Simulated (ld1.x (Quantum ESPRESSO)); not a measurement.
Pseudopotential generation for neptunium: PAW, PBEsol, scalar-relativistic.

neptunium (Np), PAW, made with ld1.x (Quantum ESPRESSO) 7.5 (PBEsol, scalar-relativistic). Core [Xe] 4f14 5d10, reference 5f4 6s2 6p6 6d1 7s2 7p0. Waves: 6s (bound): rcut 2.15, rcutus 2.60 bohr; 7s (bound): rcut 2.15, rcutus 2.60 bohr; 6p (bound): rcut 2.50, rcutus 3.35 bohr; 7p (bound, empty): rcut 2.50, rcutus 3.35 bohr; 6d (bound): rcut 2.40, rcutus 2.70 bohr; 6d channel at 4.65 Ry: rcut 2.40, rcutus 2.70 bohr; 5f (bound): rcut 1.65, rcutus 1.75 bohr; 5f channel at 4.25 Ry: rcut 1.65, rcutus 1.75 bohr. Local part: all-electron potential smoothed inside 1.50 bohr (lloc = -2). Core correction: Bessel-smoothed model core, default radius (core density twice the valence density). Augmentation charge: BESSEL, radius 1.85 bohr.

All-electron outer shells of the reference configuration (PBEsol, scalar-relativistic, ld1.x):

```json
{"shell": "5p", "level (eV)": "-217.27", "outermost node (bohr)": "0.40", "outermost maximum (bohr)": "0.69"}
{"shell": "5d", "level (eV)": "-104.61", "outermost node (bohr)": "0.42", "outermost maximum (bohr)": "0.78"}
{"shell": "6s", "level (eV)": "-50.01", "outermost node (bohr)": "0.76", "outermost maximum (bohr)": "1.32"}
{"shell": "6p", "level (eV)": "-24.01", "outermost node (bohr)": "0.87", "outermost maximum (bohr)": "1.58"}
{"shell": "7s", "level (eV)": "-4.34", "outermost node (bohr)": "1.71", "outermost maximum (bohr)": "3.42"}
{"shell": "5f", "level (eV)": "-4.29", "outermost node (bohr)": "0.43", "outermost maximum (bohr)": "1.02"}
{"shell": "6d", "level (eV)": "-2.29", "outermost node (bohr)": "1.05", "outermost maximum (bohr)": "2.35"}
{"shell": "7p", "level (eV)": "-1.11", "outermost node (bohr)": "2.17", "outermost maximum (bohr)": "4.85"}
```

Does the generator finish with these settings?

Yes, a potential is produced and its reference levels are reproduced.

Is the overlap operator S = 1 + Σ q|β⟩⟨β| positive definite (Bessel basis up to 400 Ry)?

No: its lowest eigenvalue is -0.346, in the p channel, so the generalised eigenproblem breaks down once the basis is large enough.

Test run stopped at test 1 of 7 (negative rho).

The ghost test of this file was not conclusive. Its overlap operator is not positive definite in a basis up to 400 Ry (lowest eigenvalue p -0.35), so the file is unfit for use: the generalised eigenproblem breaks down once the basis is large enough, and its test numbers describe a broken file.

Cost: the calculation behind this took 3.5 s (wall time) on one thread (processor not recorded).
